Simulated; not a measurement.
Mulliken charges of CH4FGaO2 (`[OH][Ga]([OH])[CH2]F`) from PBE/def2-TZVPP (PBE0-D4/def2-TZVP geometry).

```csv
atom,x (Å),y (Å),z (Å),charge (e)
O1,1.319,1.508,0.454,-0.370
Ga2,0.490,-0.060,0.274,0.459
O3,1.350,-1.439,0.998,-0.384
C4,-1.245,-0.310,-0.642,-0.075
F5,-1.696,0.913,-1.128,-0.210
H6,0.847,2.244,0.059,0.180
H7,2.179,-1.188,1.413,0.187
H8,-1.154,-1.003,-1.484,0.107
H9,-2.001,-0.711,0.039,0.106
```

Question: By hand: the dipole of these point charges (1 e Å = 4.8032 D).

Answer: Σ q r = (-0.108, -0.202, -0.020) e Å, of length 0.230 e Å = 1.10 D.

Question: How does the dipole of the full density compare? (Best estimate.)

Answer: The calculation gave: (-0.115, -0.031, -0.055) e Å, 0.63 D; the point charges give 1.75 times that, at 49° from its direction.

Point charges leave out the atoms' own dipoles, such as those of lone pairs, and Mulliken's split depends on the basis, so the two needn't agree.

Wall times of runs on this molecule (9 atoms): PBE0-D4/def2-TZVPP single point, 2.4 s; PBE0-D4/def2-TZVP relaxation, 20 s. They ran on 4 threads of Arm Neoverse V2. The hosts were shared, so the times are rough. The program was a development build.
